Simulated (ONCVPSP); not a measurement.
**Plane-wave convergence, ONCV potential for Cu (Z = 29)**

Cu (Z = 29), optimised norm-conserving Vanderbilt (ONCV), made with ONCVPSP 4.0.1 (LDA (Perdew-Wang 92), fully relativistic). Core [Ne], reference 3s2 3p6 3d10 4s1. Waves: 3s+4s: rc 1.20 bohr, ncon 4, nbas 7, qcut 12.9 1/bohr, 2 projectors; 3p: rc 0.85 bohr, ncon 4, nbas 8, qcut 14.8 1/bohr, 3 projectors, debl 3 Ha; 3d: rc 1.15 bohr, ncon 3, nbas 7, qcut 16.3 1/bohr, 3 projectors, debl 0.5 Ha; f scattering state at 0.35 Ha: rc 1.20 bohr, ncon 4, nbas 8, qcut 8.8 1/bohr, 2 projectors, debl 3.9 Ha. Local part: polynomial inside 0.60 bohr (lpopt 5, dvloc0 0 Ha). Core correction: Teter function, fcfact 3.5, rcfact 1.25.

Open shells are filled in proportion to 2j + 1.

Q: For each optimised wave give the share of its norm inside rc, the residual kinetic energy above qcut (Ha) and the cutoffs (Ha) for errors of 10, 1, 0.1 and 0.01 mHa per electron.

A:

| wave | norm inside rc | residual KE | 10 mHa | 1 mHa | 0.1 mHa | 0.01 mHa |
| --- | --- | --- | --- | --- | --- | --- |
| 3s | 0.946 | 6.8e-08 | 36.4 | 49.0 | 59.2 | 67.8 |
| 4s | 0.032 | 1.2e-08 | 12.1 | 38.9 | 52.2 | 62.4 |
| 3p j=3/2 | 0.678 | 3.7e-06 | 33.5 | 67.8 | 88.8 | 103.0 |
| p projector 2 j=3/2 | 0.042 | 6.6e-07 | 25.8 | 35.7 | 73.7 | 93.3 |
| p projector 3 j=3/2 | 0.040 | 2.1e-06 | 29.2 | 39.5 | 80.3 | 98.5 |
| 3p j=1/2 | 0.692 | 3.6e-06 | 34.5 | 65.3 | 88.1 | 102.6 |
| p projector 2 j=1/2 | 0.042 | 6.7e-07 | 26.6 | 36.6 | 72.3 | 92.9 |
| p projector 3 j=1/2 | 0.040 | 2.0e-06 | 30.1 | 40.2 | 79.7 | 98.6 |
| 3d j=5/2 | 0.677 | 6.8e-06 | 70.8 | 85.3 | 96.9 | 111.8 |
| d projector 2 j=5/2 | 0.045 | 9.1e-10 | 52.8 | 71.4 | 86.6 | 98.8 |
| d projector 3 j=5/2 | 0.042 | 2.1e-09 | 55.6 | 73.9 | 89.6 | 102.3 |
| 3d j=3/2 | 0.684 | 5.6e-06 | 71.5 | 85.9 | 97.9 | 111.3 |
| d projector 2 j=3/2 | 0.043 | 8.5e-10 | 53.0 | 71.7 | 87.0 | 99.3 |
| d projector 3 j=3/2 | 0.041 | 1.9e-09 | 55.8 | 74.2 | 89.9 | 102.5 |
| f projector 1 j=7/2 | 0.000 | 9.0e-08 | 0.8 | 1.6 | 4.7 | 14.3 |
| f projector 2 j=7/2 | 0.118 | 1.3e-03 | 28.0 | 39.9 | 71.9 | 137.7 |
| f projector 1 j=5/2 | 0.000 | 9.0e-08 | 0.8 | 1.6 | 4.7 | 14.3 |
| f projector 2 j=5/2 | 0.118 | 1.3e-03 | 28.1 | 40.0 | 72.0 | 138.2 |

The occupied waves need 86 Ha and 98 Ha for 1 and 0.1 mHa. Rows with under 1 % of the norm inside rc give no meaningful cutoff. 1 of 4 tests not solved or not reliable.

The ONCVPSP run behind this took 11 s on one thread (processor not recorded).
